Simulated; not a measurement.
`C[SiH](N)N` + CH₃NH₂ → `CN[SiH](N)N` + CH₄  (ligand exchange at the Si–C bond)

Gas-phase electronic energies from the program, PBE0-D4/def2-TZVP geometries. CBS: MP2 limit from def2 TZ/QZ plus the TZ coupled-cluster correction, frozen cores. This one scheme is used for every species. DFT in def2-TZVPP. Each species was taken in one conformer, which may not be the lowest.

| species | r2SCAN-D4 energy (Eh) |
| --- | --- |
| `C[SiH](N)N` | -441.95792 |
| CH₃NH₂ | -95.83595 |
| `CN[SiH](N)N` | -497.32087 |
| CH₄ | -40.50108 |

Task: Work out ΔE.

Result: ΔE = (-497.32087) + (-40.50108) − (-441.95792) − (-95.83595) = -0.02808 Eh = -73.7 kJ/mol. CCSD(T)/CBS gives -73.1 kJ/mol.

Largest T1 diagnostic among the species: 0.010.

The D4 term adds −4.9 kJ/mol with B3LYP and −2.9 kJ/mol with PBE0; it sums over pairs of atoms, weighted by their polarisabilities, and B3LYP, whose exchange is more repulsive, gets the larger term.

B3LYP here is the variant with VWN-RPA as its local correlation; programs differ in this.

Wall-clock times of runs on species here: CCSD(T)/def2-TZVPP single point (4 runs), 0.55 s to 4.9 min each. They ran on 2 to 4 threads of Arm Neoverse V1 or Arm Neoverse V2 (where recorded). Some shared hosts; development build.
